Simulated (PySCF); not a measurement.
Finite-field polarisability of At(2+) (astatine, charge +2)

[Xe] 4f14 5d10 6s2 6p3, high-spin 4S determinant. All numbers are calculated (PySCF 2.14, scalar relativity by spin-free X2C-1e, in x2c-TZVPPall with one added diffuse shell each of s, p, d, f type (12s8p7d4f, 99 functions)). Frozen: [Xe] 4f14 5d10. Energy changes in a uniform field (μhartree):

```
axis  F (au)        HF       MP2      CCSD   CCSD(T)
   x  0.0036  -102.326  -102.385  -102.509  -102.518
   x  0.0072  -409.383  -409.620  -410.115  -410.151
```

Task: Derive α along x at CCSD(T) from the two fields.

Result: With ΔE = −αF²/2 − γF⁴/24, α = −(16 ΔE(F) − ΔE(2F))/(6F²) = 15.82 bohr³.

Task: And the mean polarisability at each level?

Result: HF 15.79, MP2 15.80, CCSD 15.82, CCSD(T) 15.82 bohr³.

Spin-orbit coupling is strong in this species (close to jj coupling), so the high-spin LS determinant is a model state, not a physical level.
